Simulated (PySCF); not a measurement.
C8H18Si.
Numbering: `[CH3:1][CH2:2][C@@H:3]([CH3:4])[C@H:5]1[CH2:6][CH2:7][C@H:8]1[SiH3:9]`

Structure used (GFN2-xTB), in Å, numbered top down from 1:
```
atom  x, y, z in Å
C1     2.640    0.240    1.851
C2     1.683   -0.607    1.020
C3     0.739    0.223    0.141
C4     1.507    1.028   -0.905
C5    -0.263   -0.693   -0.555
C6    -1.193   -1.560    0.307
C7    -2.327   -1.282   -0.684
C8    -1.516   -0.092   -1.233
Si9   -2.182    1.570   -0.601
H10    3.206   -0.392    2.532
H11    2.088    0.970    2.441
H12    3.346    0.770    1.218
H13    2.259   -1.284    0.385
H14    1.082   -1.220    1.694
H15    0.188    0.918    0.786
H16    2.183    0.379   -1.460
H17    2.090    1.819   -0.442
H18    0.817    1.484   -1.610
H19    0.283   -1.321   -1.266
H20   -0.907   -2.602    0.446
H21   -1.383   -1.108    1.279
H22   -2.444   -2.083   -1.413
H23   -3.302   -1.059   -0.254
H24   -1.451   -0.065   -2.324
H25   -2.375    1.542    0.852
H26   -3.489    1.769   -1.235
H27   -1.298    2.680   -0.957
```

Definitions: NICS(0) = −σiso at the ring centroid; NICS(1) = −σiso and NICS(1)zz = −σzz at ±1 Å along the ring normal z. Level: GIAO PBE0/pcSseg-1 (PySCF, non-relativistic, gas phase) on the GFN2-xTB geometry, one conformer.

Ring bond lengths (Å), with Mayer bond orders in brackets: C5–C6 1.537 (1.01), C6–C7 1.531 (1.04), C7–C8 1.542 (1.01), C8–C5 1.546 (0.98).

Question: What do the NICS probes read (ppm)?

Answer: 
```csv
ring,type,NICS(0),"NICS(1), two faces","NICS(1)zz, two faces",rms pucker (Å),"centre to ring atoms, mean (Å)"
C5–C6–C7–C8,4-membered carbocycle; formal bonds all single,-1.7,-1.5 / -0.6,4.0 / 2.9,0.12,1.08
```

Question: What do they say, and how far can they be read as aromaticity?

Answer: 
- C5–C6–C7–C8: mean NICS(1)zz 3.5 ppm, deshielded. C5, C6, C7, C8 have four or more neighbours, and the NICS criterion for π rings isn't applied.

Run time: the PBE0/pcSseg-1 NMR shielding run behind this (27 atoms in its input) took 3.3 min (wall time) on one thread of Intel Xeon at 2.5 GHz, with a peak memory of 1.2 GiB. The host was shared with other jobs, which can slow a run.
